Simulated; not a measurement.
Abridged output of a molecular run:

```
Functional definition: HF
1753 factors; integrals over basis functions are off by at most 1.2e-3 eV
mean field evaluation 1: about -14797.1523 eV, gradient 3.8e1 eV
mean field evaluation 2: about -14797.4524 eV, gradient 3.8e1 eV
mean field evaluation 4: about -14801.3075 eV, gradient 4.4e0 eV
mean field evaluation 8: about -14801.3782 eV, gradient 2.8e-1 eV
mean field evaluation 16: about -14801.3790 eV, gradient 1.6e-6 eV
mean field -14801.37902690 eV, -543.9406465034 hartree, gradient 1.6e-6 eV, S^2 0.000000; 0 other end points of the search recorded, 0 dependent functions left out
10 core orbitals not correlated: weight in the atoms' cores, before any rotation towards them, 1.000 or more for the frozen orbitals, at most 0.000 for the correlated occupied ones
reference -14801.37902690 eV, -543.9406465034 hartree; 17, 17 occupied and 268, 268 virtual orbitals, 1753 factors
second order -27.82080554 eV of doubles, -0.00000000 eV of singles
cycle   1  -28.15393155 eV  change   -3.3e-1 eV  update   1.1e-1
cycle   2  -28.84801480 eV  change   -6.9e-1 eV  update   3.5e-2
cycle   3  -29.00244682 eV  change   -1.5e-1 eV  update   1.7e-2
cycle   4  -28.99400982 eV  change    8.4e-3 eV  update   4.4e-3
cycle   5  -28.99283764 eV  change    1.2e-3 eV  update   1.8e-3
cycle   6  -28.99367121 eV  change   -8.3e-4 eV  update   5.5e-4
cycle   7  -28.99346683 eV  change    2.0e-4 eV  update   1.7e-4
cycle   8  -28.99339418 eV  change    7.3e-5 eV  update   6.7e-5
cycle   9  -28.99341297 eV  change   -1.9e-5 eV  update   2.7e-5
perturbative correction -1.22434807 eV, -0.0449939616 hartree
Total energy: -14831.59678793 eV, -545.0511287391 hartree
```

Its atoms:

```xyz
13

C     0.340    0.023   -2.220
Si   -0.271    0.901   -0.691
C    -0.060   -0.155    0.796
C     0.272   -1.197    1.473
F     0.783   -2.402    1.446
C    -0.286   -0.202    2.358
H     1.400   -0.225   -2.126
H    -0.214   -0.905   -2.380
H     0.213    0.653   -3.103
H    -1.714    1.244   -0.812
H     0.478    2.167   -0.467
H     0.364    0.400    2.994
H    -1.306   -0.303    2.731
```

Task: Which basis set was used?
A. def2-TZVPP
B. cc-pV(Q+d)Z
C. cc-pV(D+d)Z
D. def2-SVP

Result: A. It gives 295 functions.

Task: Write the keys of the input that set method, charge and spin (a neutral closed shell needs none for the last two).

Result: 
```yaml
correlation: {method: ccsd_t}
```

Wall times of runs on this molecule (13 atoms): CCSD(T)/def2-SVP single point, 12 s; CCSD(T)/def2-TZVPP single point, 17 min. They ran on 4 threads of Arm Neoverse V2. The hosts were shared, and the program was a development build.
